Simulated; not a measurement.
Results of a calculation; reference values are marked as such.
Species: Sg+. Configuration: [Rn] 5f14 6d3 7s1 7d1 (not the ground configuration).

Code: a radial shooting solver on a logarithmic mesh with Libxc functionals. Model: scalar-relativistic Kohn-Sham, AM05, spin-polarised, spherical densities, point nucleus; open shells are filled with parallel spins first (spin-orbit coupling, left out, can overturn this in heavy ions).

Energy parts (hartree):
| part | energy |
|---|---|
| total | -40515.4753 |
| kinetic | 51866.5507 |
| electron-nucleus | -106411.5465 |
| Hartree | 14626.6793 |
| exchange-correlation | -597.1588 |

Orbitals (lengths in bohr, moments of r in powers of bohr):
| orbital | occ. | eigenvalue (hartree) | <r^2> |
|---|---|---|---|
| 1s up | 1 | -6116.368 | 0.0001687 |
| 1s down | 1 | -6116.368 | 0.0001687 |
| 2s up | 1 | -1212.879 | 0.002475 |
| 2s down | 1 | -1212.876 | 0.002475 |
| 2p up | 3 | -940.9561 | 0.002457 |
| 2p down | 3 | -940.9535 | 0.002457 |
| 3s up | 1 | -319.9584 | 0.01601 |
| 3s down | 1 | -319.9572 | 0.01601 |
| 3p up | 3 | -246.8896 | 0.01855 |
| 3p down | 3 | -246.8884 | 0.01855 |
| 3d up | 5 | -198.1479 | 0.01570 |
| 3d down | 5 | -198.1460 | 0.01570 |
| 4s up | 1 | -88.59856 | 0.07198 |
| 4s down | 1 | -88.59619 | 0.07198 |
| 4p up | 3 | -64.94353 | 0.08885 |
| 4p down | 3 | -64.94116 | 0.08885 |
| 4d up | 5 | -46.37954 | 0.09579 |
| 4d down | 5 | -46.37681 | 0.09579 |
| 4f up | 7 | -28.34004 | 0.08825 |
| 4f down | 7 | -28.33752 | 0.08824 |
| 5s up | 1 | -21.88588 | 0.2845 |
| 5s down | 1 | -21.88079 | 0.2845 |
| 5p up | 3 | -14.14903 | 0.3768 |
| 5p down | 3 | -14.14446 | 0.3768 |
| 5d up | 5 | -7.58557 | 0.4970 |
| 5d down | 5 | -7.58060 | 0.4965 |
| 5f up | 7 | -1.58811 | 0.8880 |
| 5f down | 7 | -1.57350 | 0.8709 |
| 6s up | 1 | -3.86409 | 1.298 |
| 6s down | 1 | -3.83769 | 1.284 |
| 6p up | 3 | -1.99555 | 2.103 |
| 6p down | 3 | -1.93859 | 2.051 |
| 6d up | 3 | -0.61023 | 4.915 |
| 6d down | 0 | -0.51200 | 5.017 |
| 7s up | 1 | -0.67673 | 7.816 |
| 7s down | 0 | -0.57526 | 8.446 |
| 7d up | 1 | -0.14744 | 46.58 |

The highest occupied level is 7d up at -4.012 eV. The configuration is held as typed, so some empty levels lie below it. The density falls to 0.001 e/bohr^3 at r = 4.46 bohr.

Timing: the run behind this needed 0.47 s (wall time) on one thread (processor not recorded).
